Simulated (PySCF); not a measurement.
C3H6SSi.
Numbering: `[CH:1]#[C:2][SiH2:3][S:4][CH3:5]` (hydrogens: H6 on C1; H7, H8 on Si3; H9, H10, H11 on C5)

Computed with PySCF, PBE0-D3(BJ)/def2-SVP geometry optimisation, gas phase.

**Question.** List the bond lengths, angles and torsions at this level.

**Answer.** 
| bond | length (Å) |
| --- | --- |
| C1≡C2 | 1.217 |
| C2–Si3 | 1.836 |
| Si3–S4 | 2.135 |
| S4–C5 | 1.822 |
| C1–H6 | 1.076 |
| Si3–H7, Si3–H8 | 1.491 |
| C5–H9, C5–H10, C5–H11 | 1.099 |

Bonds in one row agree within 0.01 Å and their mean is given. A selection of angles:
| angle | degrees |
| --- | --- |
| C2–C1–H6 | 179.5 |
| C1–C2–Si3 | 178.2 |
| C2–Si3–S4 | 110.5 |
| C2–Si3–H7 | 110.4 |
| C2–Si3–H8 | 107.5 |
| S4–Si3–H7 | 106.1 |
| S4–Si3–H8 | 111.6 |
| H7–Si3–H8 | 110.7 |
| Si3–S4–C5 | 99.5 |
| S4–C5–H9 | 111.0 |
| S4–C5–H11 | 106.6 |
| H9–C5–H10 | 109.9 |

Torsions: C2–Si3–S4–C5 58° (synclinal). The mirror-image conformer, all signs reversed, is as good.

Si3 (SiH2 silicon) is tetrahedral (angles from 106.1° to 111.6°). Of the pairs four or more bonds apart, C2···H9 is among the closest relative to their van der Waals radii: 3.02 Å, 104 % of the sum of Bondi's values.

Point group: C1 (no symmetry element, even within 0.4 Å). Whether it is a minimum is left open (no frequencies). One conformer, not necessarily the lowest.

Hardware: Arm Neoverse V1, one thread (shared host). Cost: 28 s of wall time. That covers the optimisation of the geometry.
